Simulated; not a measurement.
Computed with an electronic-structure code on PBE0-D4/def2-TZVP structures; ΔE is electronic, products minus reactants. CCSD(T)/CBS adds triple-zeta CCSD(T) − MP2 to the extrapolated MP2 energy (def2 sets, frozen cores). Double bonds are as drawn, so ΔE can hold a change between cis and trans. Elements past krypton have def2 core potentials. For I, In outer-core shells are correlated without core-valence functions, which leaves a few kJ/mol of doubt a bond. One conformer a species, not always the lowest.

`F[SiH2][InH2]` + `O/C=C\I` → `[SiH3][InH2]` + `O/C=C(/F)I`  (formal exchange of groups at the Si–F bond)

`F[SiH2][InH2]`:

Cartesian coordinates in Å:
```
F -1.879 0.698 1.052
Si -0.402 0.936 0.453
In 0.549 -1.220 -0.603
H -0.509 2.043 -0.539
H 0.447 1.428 1.575
H -0.332 -2.703 -0.631
H 2.127 -1.182 -1.309
```

`O/C=C\I`:

```xyz
7

O    -0.707   -1.360    0.058
C     0.236   -0.494    0.440
C     0.427    0.746    0.001
I    -0.805    1.574   -1.449
H    -1.261   -0.938   -0.617
H     0.892   -0.908    1.200
H     1.219    1.380    0.367
```

`[SiH3][InH2]`:

Z-matrix (Å, degrees):
```
Si
In 1 2.575
H 1 1.491 2 110.1
H 1 1.488 2 113.2 3 -120.7
H 1 1.491 2 110.5 3 118.3
H 2 1.730 1 119.9 3 -61.8
H 2 1.729 1 122.1 3 118.0
```

`O/C=C(/F)I`:

```xyz
7

O     0.398    1.477    0.360
C     0.297    0.433   -0.477
C    -0.203   -0.764   -0.194
F    -0.254   -1.732   -1.109
I    -0.955   -1.273    1.668
H     0.044    1.227    1.226
H     0.673    0.632   -1.473
```

| species | HF/CBS(def2) energy (Eh) |
| --- | --- |
| `F[SiH2][InH2]` | -580.01908 |
| `O/C=C\I` | -449.04782 |
| `[SiH3][InH2]` | -481.04426 |
| `O/C=C(/F)I` | -547.93134 |

Task: Work out ΔE.

Result: ΔE = (-481.04426) + (-547.93134) − (-580.01908) − (-449.04782) = 0.09130 Eh = +2.48 eV. CCSD(T)/CBS gives +2.37 eV.

Largest T1 diagnostic among the species: 0.014.

At CCSD(T), def2-SVP lies −0.36 eV from the extrapolated value and def2-TZVPP −0.07 eV. From BLYP to BHLYP (50 % exact exchange), in def2-TZVPP and without D4, ΔE moves by +0.18 eV. Leaving LDA and LC-ωPBE aside and taking each functional with its dispersion term where it has one, the values, not all of them listed here, spread over 0.29 eV, from revPBE-D4 to BHLYP-D4. LDA lies −0.07 eV from PBE without D4.

Wall-clock times of runs on species here (7 atoms): revPBE-D4/def2-TZVPP single point (4 runs), 1.1 to 2.3 s each; LC-wPBE/def2-TZVPP single point (4 runs), 1.5 to 2.9 s each; PBE0-D4/def2-TZVPP single point (4 runs), 1.1 to 2.9 s each; CCSD(T)/def2-SVP single point (4 runs), 1.1 to 5.5 s each; PBE0-D4/def2-TZVP relaxation (4 runs), 11 to 43 s each; CCSD(T)/def2-TZVPP single point (4 runs), 17 s to 2.1 min each. They ran on 2 to 4 threads of Arm Neoverse V1 or Arm Neoverse V2 (where recorded). Some hosts were shared, and the program was a development build.
